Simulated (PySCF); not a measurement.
Isomers of C5H9F3Ge side by side.

PySCF, B3LYP/def2-SVPD, density fitting, gas phase; each molecule at its own PBE0-D3(BJ)/def2-SVP geometry, one conformer. Singlet excitations by full TDDFT with frozen cores, triplets by Tamm–Dancoff TDDFT and ionisation energies by ΔSCF, from the lowest of the holes tried. 

Torsions of the conformers computed, which needn't be the lowest (atom-mapped SMILES):
- `[CH3:1][C:2]1([C:3]([F:4])([F:5])[F:6])[CH2:7][GeH2:8][CH2:9]1`: C1–C2–C3–F4 -60°
- `[F:1][C:2]([F:3])([F:4])[CH2:5][CH:6]1[CH2:7][GeH2:8][CH2:9]1`: F1–C2–C5–C6 -63°, C2–C5–C6–C7 68°
- `[CH2:1]=[C:2]([CH2:3][GeH3:4])[CH2:5][C:6]([F:7])([F:8])[F:9]`: C1–C2–C3–Ge4 99°, C1–C2–C5–C6 98°, C2–C5–C6–F7 179°
- `[F:1][C:2]([F:3])([F:4])[GeH2:5][CH:6]1[CH2:7][CH2:8][CH2:9]1`: F1–C2–Ge5–C6 -56°, C2–Ge5–C6–C7 -166°

The conformers of `FC(F)(F)[C@@H]1CC[CH2][GeH2]1` aren't listed.

Reference: `FC(F)(F)[C@@H]1CC[CH2][GeH2]1`, with HOMO energy -8.18 eV, LUMO energy 0.01 eV, lowest singlet excitation 7.29 eV, lowest triplet excitation 6.98 eV, mean polarisability 89.5 au and vertical ionisation energy 10.26 eV.

Changes against it:

| molecule | Δ electronic energy (kcal/mol) | Δ HOMO energy (eV) | Δ LUMO energy (eV) | Δ lowest singlet excitation (eV) | Δ lowest triplet excitation (eV) | Δ mean polarisability (au) | Δ vertical ionisation energy (eV) |
| --- | --- | --- | --- | --- | --- | --- | --- |
| FC(F)(F)CC1[CH2][GeH2][CH2]1 | +16.1 | +0.30 | -0.10 | -0.37 | -0.81 | +3.0 | -0.22 |
| F[C](F)(F)[GeH2][CH]1CCC1 | +29.6 | +0.11 | +0.04 | -0.04 | -0.03 | +1.3 | -0.20 |

Rows whose labels were lost:

| row | Δ electronic energy (kcal/mol) | Δ HOMO energy (eV) | Δ LUMO energy (eV) | Δ lowest singlet excitation (eV) | Δ lowest triplet excitation (eV) | Δ mean polarisability (au) | Δ vertical ionisation energy (eV) |
| --- | --- | --- | --- | --- | --- | --- | --- |
| P | +16.1 | +0.24 | -0.12 | -0.33 | -0.77 | +1.2 | -0.17 |
| Q | +16.5 | +1.04 | -0.65 | -1.12 | -2.89 | +7.1 | -1.06 |

Problem. Which row belongs to which of `CC1(C(F)(F)F)[CH2][GeH2][CH2]1` and `C=C([CH2][GeH3])CC(F)(F)F`?

Solution. P = `CC1(C(F)(F)F)[CH2][GeH2][CH2]1` and Q = `C=C([CH2][GeH3])CC(F)(F)F`. P and Q are told apart most clearly by the lowest triplet excitation (-0.77 against -2.89 eV); P comes close to the labelled row of `FC(F)(F)CC1[CH2][GeH2][CH2]1` in every column.

Cost: 5 timed runs behind this (TDDFT B3LYP/def2-SVPD; inputs of 18 atoms) needed 3.4 to 14 min of wall time each (median 7.7 min), on one thread of various Arm Neoverse processors. The hosts were shared with other jobs.
